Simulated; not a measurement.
Pu92+, configuration [He] (the NIST ground configuration). Method: scalar-relativistic Kohn-Sham, LB94 model potential, spin-polarised, spherical densities, finite nucleus; Fermi nuclear charge, rms radius 5.8948 fm; computed with a radial shooting solver on a logarithmic mesh with Libxc functionals.

Normalised radial functions P(r) = r R(r), r in bohr:

```
   r/bohr * 1s (the largest magnitude, 7.64, reaches the edge; | marks zero)
0.0007065 |                 *
0.0008493 |                    *
 0.001021 |                      *
 0.001227 |                         *
 0.001475 |                            *
 0.001773 |                                *
 0.002148 |                                   *
 0.002582 |                                       *
 0.003104 |                                           *
 0.003731 |                                              *
 0.004485 |                                                 *
  0.00539 |                                                    *
 0.006479 |                                                     *
 0.007851 |                                                      *
 0.009437 |                                                     *
  0.01134 |                                                   *
  0.01363 |                                               *
  0.01639 |                                         *
   0.0197 |                                   *
  0.02368 |                           *
  0.02869 |                   *
  0.03449 |            *
  0.04146 |       *
  0.04983 |   *
   0.0599 | *
    0.072 |*
  0.08654 *
   0.1049 *
    0.126 *
   0.1515 *
   0.1821 *
```

1s: eigenvalue -136735 eV, 0 radial nodes, <r> = 0.0132 bohr, 90 % of the charge inside 0.0244 bohr.

Timing: the calculation behind this took 0.09 s of wall time on one thread (processor not recorded).
